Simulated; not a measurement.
Values are calculated unless marked as measured or tabulated.
Lr LXXVII, configuration [Ar] 3d9.

Code: a radial shooting solver on a logarithmic mesh with Libxc functionals. Model: Dirac Kohn-Sham, PBE, spin-unpolarised, spherical densities, finite nucleus; open shells fill j = l - 1/2 first; Fermi nuclear charge, rms radius 5.95 fm (estimated from 0.836 A^(1/3) + 0.57 fm).

Energy parts (hartree):
part                       energy
total                 -31752.5942
kinetic                43237.9711
electron-nucleus      -78701.0881
Hartree                 4083.2558
exchange-correlation    -372.7330

Orbitals (lengths in bohr, moments of r in powers of bohr; r(max) is where P^2 peaks):
| orbital | occ. | eigenvalue (hartree) | <r> | r(max) | <r^2> | small-component weight |
|---|---|---|---|---|---|---|
| 1s1/2 | 2 | -5842.025 | 0.01143 | 0.006495 | 0.0001870 | 1.67e-01 |
| 2s1/2 | 2 | -1304.915 | 0.04690 | 0.04039 | 0.002683 | 4.05e-02 |
| 2p1/2 | 2 | -1273.388 | 0.03720 | 0.02765 | 0.001787 | 4.08e-02 |
| 2p3/2 | 4 | -1020.561 | 0.04895 | 0.03809 | 0.002922 | 3.27e-02 |
| 3s1/2 | 2 | -478.8730 | 0.1206 | 0.1137 | 0.01678 | 1.48e-02 |
| 3p1/2 | 2 | -464.8195 | 0.1120 | 0.1041 | 0.01477 | 1.47e-02 |
| 3p3/2 | 4 | -401.4443 | 0.1313 | 0.1236 | 0.02004 | 1.25e-02 |
| 3d3/2 | 4 | -380.6983 | 0.1120 | 0.09366 | 0.01463 | 1.23e-02 |
| 3d5/2 | 5 | -368.4764 | 0.1175 | 0.09863 | 0.01597 | 1.17e-02 |

The highest occupied level is 3d5/2 at -10026.8 eV. For comparison, the ionisation energy in NIST's Atomic Spectra Database is 10110 eV (theoretical). In exact Kohn-Sham theory the highest level is minus the ionisation energy, but local and semilocal functionals leave it too shallow, through self-interaction and a potential that decays too fast; potentials with the right tail come closer.

Beside tabulated values, note that spin-unpolarised runs miss the spin-polarisation part of the exchange energy of open shells.

Cost: the calculation behind this needed 0.07 s (wall time) on one thread (processor not recorded).
